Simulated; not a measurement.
Np, 93 electrons, occupied as [Rn] 5f4 6d1 7s1 7f1 (not the ground configuration).

Method: scalar-relativistic Kohn-Sham, r2SCAN, spin-polarised, spherical densities, finite nucleus; open shells are filled with parallel spins first (spin-orbit coupling, left out, can overturn this in heavy ions); meta-GGA in the generalised Kohn-Sham scheme; Fermi nuclear charge, rms radius 5.7436 fm; computed with a radial shooting solver on a logarithmic mesh with Libxc functionals.

Energy parts (eV):
part                       energy
total                  -782371.05
kinetic                 923086.36
electron-nucleus      -1982586.02
Hartree                 290226.66
exchange-correlation    -13098.05

Orbitals (lengths in bohr, moments of r in powers of bohr; r(max) is where P^2 peaks; r(90%) holds 90 % of the orbital's charge):
orbital  occ.  eigenvalue (eV)    r(max)  r(90%)       <r^4>
1s up       1        -119163.0  0.007970  0.0249   1.852e-07
1s down     1        -119163.0  0.007970  0.0249   1.852e-07
2s up       1        -22415.74   0.04750  0.0882  0.00002521
2s down     1        -22415.72   0.04750  0.0882  0.00002521
2p up       3        -18562.51   0.04070  0.0862  0.00002319
2p down     3        -18562.49   0.04070  0.0862  0.00002319
3s up       1        -5699.825    0.1345   0.214   0.0008867
3s down     1        -5699.279    0.1344   0.214   0.0008866
3p up       3        -4629.137    0.1375   0.224    0.001067
3p down     3        -4628.568    0.1374   0.224    0.001067
3d up       5        -3710.710    0.1126   0.211   0.0008268
3d down     5        -3710.271    0.1126   0.211   0.0008267
4s up       1        -1475.139    0.2993   0.449     0.01780
4s down     1        -1474.853    0.2994   0.450     0.01781
4p up       3        -1124.220    0.3202   0.489     0.02479
4p down     3        -1124.024    0.3202   0.489     0.02480
4d up       5        -773.7688    0.3233   0.520     0.03118
4d down     5        -773.5299    0.3233   0.520     0.03115
4f up       7        -404.9871    0.2810   0.537     0.03553
4f down     7        -404.5075    0.2811   0.537     0.03541
5s up       1        -335.6022    0.6224   0.925      0.3229
5s down     1        -333.9409    0.6212   0.922      0.3195
5p up       3        -227.1721    0.6910    1.05      0.5309
5p down     3        -224.8309    0.6893    1.04      0.5244
5d up       5        -112.6772    0.7791    1.26       1.084
5d down     5        -109.6706    0.7768    1.25       1.075
5f up       4         -10.1075     1.018    2.25       12.98
5f down     0          -6.7315     1.014    2.27       13.92
6s up       1         -56.9900     1.321    2.05       7.734
6s down     1         -54.1371     1.327    2.07       8.047
6p up       3         -30.5467     1.575    2.56       18.96
6p down     3         -28.1620     1.582    2.57       18.92
6d up       1          -7.3133     2.286    4.40       159.8
7s up       1          -8.9395     3.268    5.23       323.9
7f up       1          -0.3496     31.89    41.1     1286000

The highest occupied level is 7f up at -0.350 eV. The configuration is held as typed, so some empty levels lie below it. The spin density at the nucleus is 198.2 e/bohr^3 (1s 1.1, 2s -0.9, 3s -13.8, 4s 18.8, 5s -63.2, 6s 46.5, 7s 209.7).

Run time: the run behind this needed 0.47 s of wall time on one thread (processor not recorded).
